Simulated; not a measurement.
## A barrier at the coupled-cluster level

Start structure (Si2H7ClOF2, singlet), relaxed at PBE0-D4/def2-TZVP:

Si1  (-0.749, 0.737, -1.207)
Si2  (0.989, -0.806, -1.530)
F3  (-1.760, 0.645, -2.439)
F4  (-1.633, 0.295, 0.070)
H5  (-0.416, 2.165, -1.033)
H6  (0.619, 0.565, 2.030)
Cl7  (1.567, 1.139, 1.296)
H8  (-0.611, -1.059, 2.967)
O9  (-0.712, -0.138, 2.714)
H10  (1.093, -1.704, -0.353)
H11  (0.670, -1.622, -2.733)
H12  (2.269, -0.090, -1.751)
H13  (-1.326, -0.125, 1.968)
(Å)

The step: Si₂H₄F₂ ([F][SiH]([F])[SiH3]) + HCl + H₂O → SiHClF₂ ([F][SiH]([F])[Cl]) + SiH₄ + H₂O; bonds formed: Si1–Cl7, Si2–H8, H6–O9; bonds broken: Si1–Si2, H6–Cl7, H8–O9. Computed with an electronic-structure code (basis: def2-TZVPP and def2-QZVPP); correlated methods freeze the cores. Extrapolation: Hartree–Fock as exp(−7.88 √X), correlation as X^−2.97. Energies below are by CCSD(T) at an estimated basis limit (MP2 extrapolated from triple and quadruple zeta, plus CCSD(T) − MP2 in triple zeta).

Problem. What are the electronic barrier and the energy of the step, from the start structure to the end structure? (An estimate is asked for; the value comes from the calculation.)

Solution. The calculation gives: Barrier 40.35 kcal/mol; step energy -21.10 kcal/mol (downhill); reverse barrier, their difference, 61.45 kcal/mol. Barrier and step energy count from the start structure, the reverse barrier from the end structure.

The saddle point: One imaginary mode of 934i cm⁻¹.
```csv
pair,start (Å),saddle (Å),end (Å)
Si1–Cl7,3.43,2.32,2.03
Si2–H8,4.78,1.88,1.49
H6–O9,1.65,1.00,0.96
Si1–Si2,2.35,2.50,4.46
H6–Cl7,1.33,2.03,3.58
H8–O9,0.96,1.23,3.00
```

Zero-point energy (harmonic, PBE0-D4): ZPE is 46.03 kcal/mol at the start and 45.74 kcal/mol at the saddle, so the barrier goes from 40.35 to 40.06 kcal/mol.

The T1 diagnostic stays at or below 0.013.

Labels in which every atom is bracketed show which atoms are joined, not bond orders.

For scale, one of the runs: CCSD(T)/def2-TZVPP, 317 basis functions, launched by `dft run in.yaml --threads 4 --pin off --events-out ev --progress --plain --max-ram 66560MiB --backend cuda --devices 0, --max-vram 37GiB`. Hardware: 4 CPU threads of an AMD EPYC 7R13 and a share of one NVIDIA H100, shared host. Wall time 6.5 s; peak host memory 0.83 GiB.
